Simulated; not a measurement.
Two isomers of C3H8Ge: A = `C/C=[CH]/[GeH3]`, B = `C[CH](C)[GeH]`.

Program: an electronic-structure code. Geometries: PBE0-D4/def2-TZVP. ΔE: electronic, gas phase. CCSD(T)/CBS adds triple-zeta CCSD(T) − MP2 to the extrapolated MP2 energy (def2 sets, frozen cores). Functionals use def2-TZVPP. B3LYP here is the variant with VWN-RPA as its local correlation; programs differ in this. For Ge outer-core shells are correlated without core-valence functions, which leaves a few kJ/mol of doubt a bond. Scalar relativity is left out up to krypton.

(1) Which isomer does CCSD(T)/CBS put lower? Give the gap. (An estimate is asked.)

(2) Give E(B) − E(A) in kJ/mol with BLYP-D4, B3LYP, MP2/def2-TZVPP, CCSD(T)/def2-TZVPP, PBE-D4, B3LYP-D4, CCSD/def2-TZVPP. (Best estimate.)

(3) Does the order hold for the free energy at 298.15 K (harmonic terms from PBE0-D4)? (An estimate is asked.)

Largest T1 diagnostic: 0.011.

Answers

(1) The program gave: A, by 36.9 kJ/mol.

(2) Computed: BLYP-D4 29.0, B3LYP 38.8, MP2/def2-TZVPP 48.2, CCSD(T)/def2-TZVPP 47.2, PBE-D4 31.5, B3LYP-D4 32.5, CCSD/def2-TZVPP 44.9. None reverses the order clearly.

(3) The program gave: Yes: G(B) − G(A) = +48.8 kJ/mol. Modes under 60 cm⁻¹, often nearly free rotors, make the harmonic entropy too high.

From BLYP to BHLYP (50 % exact exchange), in def2-TZVPP and without D4, E(B) − E(A) moves by +3.6 kJ/mol. The D4 term adds −6.3 kJ/mol with B3LYP and −3.1 kJ/mol with PBE0; it sums over pairs of atoms, weighted by their polarisabilities, and B3LYP, whose exchange is more repulsive, gets the larger term.

Wall-clock times of runs on species here (12 atoms): BLYP-D4/def2-TZVPP single point (2 runs), 2 to 2.3 s each; PBE0-D4/def2-TZVPP single point (2 runs), 2.8 to 4.1 s each; PBE0-D4/def2-TZVP relaxation (2 runs), 18 to 27 s each; CCSD(T)/def2-TZVPP single point (2 runs), 2.5 to 3.6 min each. They ran on 4 threads of Arm Neoverse V1 or Arm Neoverse V2. The hosts were shared, and the program was a development build.
